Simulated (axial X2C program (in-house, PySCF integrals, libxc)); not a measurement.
# Spin–orbit effects down a group: molecules with Ca, PBE0

All values come from calculations with an axial X2C code built on PySCF integrals, spin-free (one-electron X2C) or two-component (2c: spin–orbit coupling with atomic mean-field Coulomb and Gaunt terms, which also bring small scalar terms), in Dyall basis sets with cores contracted in-house; open shells are unrestricted.

Basis sets: At dyall-cv3z, Br dyall-cv3z, Ca dyall-cv3z, F dyall-av3z, I dyall-cv3z.

```
molecule   spin-free state  Re (Å)  ωe (cm⁻¹)  De (eV)  2c state  Re 2c (Å)  ωe 2c (cm⁻¹)  De 2c (eV)
     CaF  M_S = 1/2, Λ = 0   1.938      595.5     5.63   Ω = 1/2      1.938         595.5        5.63
    CaBr  M_S = 1/2, Λ = 0   2.585      286.6     3.86   Ω = 1/2      2.586         286.3        3.76
     CaI  M_S = 1/2, Λ = 0   2.822      239.1     3.26   Ω = 1/2      2.825         238.0        3.00
    CaAt  M_S = 1/2, Λ = 0   2.908      216.7     2.96   Ω = 1/2      2.928         208.1        2.20
```

Each entry is the lowest single determinant of a limited PBE0 search at one distance. De goes to single-determinant-based atoms at the same level (for ions the charge split of lowest energy) and is withheld (n/a) where an atom does not fit its ground term or J level. Main or longest-lived isotopes. Some light 2c atoms are not at their ground J level, so De misses part of their lowering (0.04 eV or less). The functionals have no current term, which raises determinants with orbital currents.

Time and hardware: 8 timed runs behind this (inputs of 2 atoms) needed 5.8 to 19 s of wall time each (median 10 s), on one thread of various Arm Neoverse and Intel Xeon processors. The hosts were shared with other jobs, which can slow a run.
